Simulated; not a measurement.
Species: the californium ion Cf2+. Configuration: [Rn] 5f9 6f1 (not the ground configuration). All-electron calculation, Dirac Kohn-Sham, LDA (Slater exchange, Perdew-Wang correlation), spin-unpolarised, spherical densities, finite nucleus; open shells fill j = l - 1/2 first; Fermi nuclear charge, rms radius 5.84 fm (estimated from 0.836 A^(1/3) + 0.57 fm). Program: a radial shooting solver on a logarithmic mesh with Libxc functionals.

Unscreened Slater integrals over Kohn-Sham orbitals (eV). Large and small components are both included. Empty in this configuration: 6f7/2.

integral            value
F0(6f5/2,6f5/2)    4.2652
F2(6f5/2,6f5/2)    2.3364
F4(6f5/2,6f5/2)    1.5570
F0(6f5/2,5f7/2)    5.4621
F2(6f5/2,5f7/2)   0.56804
F4(6f5/2,5f7/2)   0.18848
G2(6f5/2,5f7/2)   0.13915
G4(6f5/2,5f7/2)   0.10585
G6(6f5/2,5f7/2)  0.081892
F0(6f5/2,5f5/2)    5.4672
F2(6f5/2,5f5/2)   0.54715
F4(6f5/2,5f5/2)   0.18049
G0(6f5/2,5f5/2)   0.13109
G2(6f5/2,5f5/2)   0.13718
G4(6f5/2,5f5/2)   0.10383
F0(6f5/2,6p3/2)    5.3848
F2(6f5/2,6p3/2)   0.91121
G2(6f5/2,6p3/2)   0.14904
G4(6f5/2,6p3/2)   0.11422
F0(6f5/2,6f7/2)    4.2476
F2(6f5/2,6f7/2)    2.3289
F4(6f5/2,6f7/2)    1.5533
G2(6f5/2,6f7/2)    2.3286
G4(6f5/2,6f7/2)    1.5531
G6(6f5/2,6f7/2)    1.1484
F0(5f7/2,5f7/2)    21.603
F2(5f7/2,5f7/2)    10.660
F4(5f7/2,5f7/2)    6.9376
F6(5f7/2,5f7/2)    5.0855
F0(5f7/2,5f5/2)    21.906
F2(5f7/2,5f5/2)    10.818
F4(5f7/2,5f5/2)    7.0447
G2(5f7/2,5f5/2)    10.801
G4(5f7/2,5f5/2)    7.0360
G6(5f7/2,5f5/2)    5.1600
F0(5f7/2,6p3/2)    16.700
F2(5f7/2,6p3/2)    7.1991
G2(5f7/2,6p3/2)    4.5585
G4(5f7/2,6p3/2)    3.3843
F0(5f7/2,6f7/2)    5.4230
F2(5f7/2,6f7/2)   0.56358
F4(5f7/2,6f7/2)   0.19047
F6(5f7/2,6f7/2)   0.11152
G0(5f7/2,6f7/2)   0.14194
G2(5f7/2,6f7/2)   0.14792
G4(5f7/2,6f7/2)   0.11164
G6(5f7/2,6f7/2)  0.086179
F0(5f5/2,5f5/2)    22.221
F2(5f5/2,5f5/2)    10.991
F4(5f5/2,5f5/2)    7.1644
F0(5f5/2,6p3/2)    16.823
F2(5f5/2,6p3/2)    7.1270
G2(5f5/2,6p3/2)    4.3565
G4(5f5/2,6p3/2)    3.2583
F0(5f5/2,6f7/2)    5.4284
F2(5f5/2,6f7/2)   0.54372
F4(5f5/2,6f7/2)   0.18318
G2(5f5/2,6f7/2)   0.14663
G4(5f5/2,6f7/2)   0.11003
G6(5f5/2,6f7/2)  0.084834
F0(6p3/2,6p3/2)    14.653
F2(6p3/2,6p3/2)    8.0257
F0(6p3/2,6f7/2)    5.3405
F2(6p3/2,6f7/2)   0.88686
G2(6p3/2,6f7/2)   0.13244
G4(6p3/2,6f7/2)   0.10437
F0(6f7/2,6f7/2)    4.2304
F2(6f7/2,6f7/2)    2.3221
F4(6f7/2,6f7/2)    1.5501
F6(6f7/2,6f7/2)    1.1466

The run behind this needed 0.28 s (wall time) on one thread (processor not recorded).
